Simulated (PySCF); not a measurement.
# How the electrostatic solvation energy scales with the dielectric constant

System: CH8ClNSi2, singlet, geometry from GFN2-xTB. Level: PySCF with PBE0/6-31G. Sums are taken with unrounded values, so a last digit can differ.

IEF-PCM at a fixed geometry gives E(solvent) - E(gas) = -3.71 kcal/mol in acetonitrile (ε = 35.688). Other solvents: methanol (ε = 32.613), chloroform (ε = 4.7113), toluene (ε = 2.3741).

**Question.** Estimate the other solvents by scaling with f(ε) = (ε - 1)/(2ε + 1) (Onsager, for a dipole).

**Answer.** f = 0.4793 for acetonitrile; each estimate is -3.71 × f(ε)/0.4793.
| solvent | f(ε) | estimate (kcal/mol) | IEF-PCM run (kcal/mol) |
|---|---|---|---|
| methanol | 0.4774 | -3.70 | -3.69 |
| chloroform | 0.3561 | -2.76 | -2.66 |
| toluene | 0.2390 | -1.85 | -1.74 |
The scaling leaves out higher multipoles, the cavity's shape and the solute's polarisation. Cavity and dispersion terms are in neither column.
